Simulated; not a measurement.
Results of a calculation; reference values are marked as such.
Cn, configuration [Rn] 5f14 6d10 7s1 7d1 (a chosen configuration; the ground configuration is not known). Code: a radial shooting solver on a logarithmic mesh with Libxc functionals. Model: Dirac Kohn-Sham, exchange-only B88, spin-unpolarised, spherical densities, finite nucleus; open shells are shared between the two j in proportion to 2j + 1; Fermi nuclear charge, rms radius 6.07 fm (estimated from 0.836 A^(1/3) + 0.57 fm).

Spin-orbit splittings of the eigenvalues, e(l+1/2) - e(l-1/2), with zeta = 2 splitting/(2l+1) and mean radii in bohr:

| shell | occ. | splitting (eV) | zeta (eV) | <r> j=l-1/2 | <r> j=l+1/2 |
|---|---|---|---|---|---|
| 2p | 6 | 10840 | 7229 | 0.03121 | 0.04461 |
| 3p | 6 | 2620 | 1747 | 0.09861 | 0.1225 |
| 3d | 10 | 447.8 | 179.1 | 0.1044 | 0.1108 |
| 4p | 6 | 745.7 | 497.1 | 0.2245 | 0.2681 |
| 4d | 10 | 120.5 | 48.18 | 0.2595 | 0.2711 |
| 4f | 14 | 35.41 | 10.12 | 0.2503 | 0.2557 |
| 5p | 6 | 213.2 | 142.1 | 0.4609 | 0.5466 |
| 5d | 10 | 30.18 | 12.07 | 0.5783 | 0.6040 |
| 5f | 14 | 6.315 | 1.804 | 0.7033 | 0.7204 |
| 6p | 6 | 43.81 | 29.20 | 0.9941 | 1.232 |
| 6d | 10 | 3.265 | 1.306 | 1.641 | 1.778 |
| 7d | 1 | 0.01948 | 0.007793 | 11.15 | 11.46 |

Empty levels of this run are not shown, since the potential may be unsettled where no density lies.

The calculation behind this took 0.66 s on one thread (processor not recorded).
